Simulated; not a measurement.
Results of a calculation; reference values are marked as such.
Question: All-electron atom: the americium ion Am4+ in [Rn] 5f4 7s1 (not the ground configuration). Level of theory: Dirac Kohn-Sham, OLYP, spin-unpolarised, spherical densities, finite nucleus; open shells fill j = l - 1/2 first; Fermi nuclear charge, rms radius 5.9048 fm (a radial shooting solver on a logarithmic mesh with Libxc functionals).

Spin-orbit splittings of the eigenvalues, e(l+1/2) - e(l-1/2), with zeta = 2 splitting/(2l+1) and mean radii in bohr:

shell  occ.  splitting (eV)  zeta (eV)  <r> j=l-1/2  <r> j=l+1/2
2p        6            4493       2995      0.04333      0.05397
3p        6            1044      696.1       0.1314       0.1505
3d       10           208.3      83.30       0.1295       0.1351
4p        6           277.0      184.7       0.3014       0.3386
4d       10           50.49      20.19       0.3339       0.3449
4f       14           13.55      3.870       0.3308       0.3361
5p        6           68.62      45.75       0.6476       0.7260
5d       10           10.37      4.149       0.8012       0.8279
5f        4           1.484     0.4241        1.132        1.155
6p        6               ?          ?        1.456        1.646

Estimate the 6p splitting.

Answer: 13.08 eV (zeta = 8.720 eV).

Run time: the calculation behind this took 0.13 s (wall time) on one thread (processor not recorded).
